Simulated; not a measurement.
Highest harmonic wavenumber: PBE against PBE0 for 9 heavy main-group (beyond krypton) species (cm⁻¹; each level at its own relaxed geometries; where no basis is named, def2-TZVP with def2 ECPs; DFT functionals carry a dispersion term only where D3 is named).

```json
[
 {"species": "InBr3, singlet", "quantity": "highest mode", "PBE": "270"},
 {"species": "GeI2, singlet", "quantity": "highest mode", "PBE": "224"},
 {"species": "SnCl2, singlet", "quantity": "highest mode", "PBE": "340"},
 {"species": "SnI4, singlet", "quantity": "highest mode", "PBE": "206"},
 {"species": "tellurium hexafluoride (SMILES F[Te](F)(F)(F)(F)F), singlet", "quantity": "highest mode", "PBE": "684"},
 {"species": "SbCl5, singlet", "quantity": "highest mode", "PBE": "367"},
 {"species": "SnBr4, singlet", "quantity": "highest mode", "PBE": "264"},
 {"species": "TeF4, singlet", "quantity": "highest mode", "PBE": "646"},
 {"species": "SnF4, singlet", "quantity": "highest mode", "PBE": "642"}
]
```

**Question.** In which direction, and by how much, should these PBE values differ from PBE0?

**Answer.** Over these rows PBE lies above PBE0 in 0 and below it in 9. Mean signed difference -30.6 cm⁻¹ (median -17.6), mean absolute 30.6 cm⁻¹. Range: -65 (tellurium hexafluoride (SMILES F[Te](F)(F)(F)(F)F), singlet) to -12 (GeI2, singlet); nearest: GeI2, singlet.

```csv
species,quantity,PBE,PBE0,PBE − PBE0
"InBr3, singlet",highest mode,270,285,-15
"GeI2, singlet",highest mode,224,236,-12
"SnCl2, singlet",highest mode,340,358,-18
"SnI4, singlet",highest mode,206,220,-14
"tellurium hexafluoride (SMILES F[Te](F)(F)(F)(F)F), singlet",highest mode,684,749,-65
"SbCl5, singlet",highest mode,367,397,-31
"SnBr4, singlet",highest mode,264,282,-17
"TeF4, singlet",highest mode,646,703,-58
"SnF4, singlet",highest mode,642,688,-46
```

Modes are matched by rank, not by symmetry. PBE0 is itself an approximate functional, so these are differences between two approximations. How the rows were picked: each rests on the lowest structure that PBE0 found for a species, here main-group singlets alone with hydrogen on one element at most, and only if it has the bonds drawn (isomer and cluster sets apart). 29 such values of this class stand on points that pass the checks (modes over 15 cm⁻¹, clear bonding, no singlet with degenerate open orbitals and, where defined, T1 under 0.022 for singlets or 0.03 for open shells and <S²> within 0.1 of the pure value); species with a large T1 in CCSD(T) are not taken. For 29 of them PBE reaches like points (same bonds, angles within 12°, torsions within 30°, angle sums at three-coordinate atoms within 8°) that pass too. These 9, one a species, are a random draw from those not tabulated elsewhere. Differences are taken before rounding.

In all rows spin–orbit coupling is left out, which matters for heavy atoms.
